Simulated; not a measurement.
Results of a calculation; reference values are marked as such.
Cf84+, 14 electrons, occupied as [Ne] 3s2 3p2. Code: a radial shooting solver on a logarithmic mesh with Libxc functionals. Model: non-relativistic Kohn-Sham, PBE, spin-polarised, spherical densities, point nucleus; open shells are filled with parallel spins first (spin-orbit coupling, left out, can overturn this in heavy ions); relativity is left out, which matters for an element this heavy.

Unscreened Slater integrals over Kohn-Sham orbitals (hartree). They are taken over the spin-up orbitals. Empty in this configuration: 3d.

| integral | value |
|---|---|
| F0(3p,3p) | 6.4848 |
| F2(3p,3p) | 3.2591 |
| F0(3p,3s) | 6.2556 |
| G1(3p,3s) | 3.9280 |
| F0(3p,2p) | 8.5132 |
| F2(3p,2p) | 2.2744 |
| G0(3p,2p) | 0.88259 |
| G2(3p,2p) | 0.99450 |
| F0(3p,2s) | 8.1875 |
| G1(3p,2s) | 0.73383 |
| F0(3p,3d) | 6.9021 |
| F2(3p,3d) | 3.2748 |
| G1(3p,3d) | 3.2313 |
| G3(3p,3d) | 2.2370 |
| F0(3s,3s) | 6.0737 |
| F0(3s,2p) | 7.9456 |
| G1(3s,2p) | 0.84762 |
| F0(3s,2s) | 7.7237 |
| G0(3s,2s) | 0.67080 |
| F0(3s,3d) | 6.6241 |
| G2(3s,3d) | 2.2378 |
| F0(2p,2p) | 16.977 |
| F2(2p,2p) | 8.1709 |
| F0(2p,2s) | 15.249 |
| G1(2p,2s) | 8.4084 |
| F0(2p,3d) | 9.5171 |
| F2(2p,3d) | 3.1688 |
| G1(2p,3d) | 3.1074 |
| G3(2p,3d) | 1.8057 |
| F0(2s,2s) | 14.193 |
| F0(2s,3d) | 9.3134 |
| G2(2s,3d) | 3.0222 |
| F0(3d,3d) | 7.6378 |
| F2(3d,3d) | 4.0063 |
| F4(3d,3d) | 2.6064 |

Derived for the open shells (J is the average intra-shell exchange parameter used in DFT+U). 3p: J = F2/5 = 0.6518 hartree.

Time and hardware: the run behind this took 0.13 s of wall time on one thread (processor not recorded).
